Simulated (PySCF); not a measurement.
All values below come from PBE-D3(BJ)/def2-TZVP // PBE-D3(BJ)/def2-SVP in PySCF. Isolated molecules, 0 K electronic values unless said otherwise. One relaxed conformer stands for a flexible species; it need not be the lowest. 

Reference species: [Au(H2O)(CN)] (neutral, multiplicity 1).

```yaml
coordination_number: 2
mean_distance_from_the_central_atom_to_its_bonded_neighbours: 2.055 Å
HOMO–LUMO gap: 4.20 eV
```

After one change: the coordination number stays essentially unchanged; the mean distance from the central atom to its bonded neighbours falls by 0.257 Å; the HOMO–LUMO gap drops by 0.57 eV.

Question: Which change was made? The new species is one of these.
A. [Au(CO)(H)]
B. [Au(CNH)(OH)]
C. [Au(CO)(CN)]
D. [Au(H2O)(F)]

Answer: A, [Au(CO)(H)]
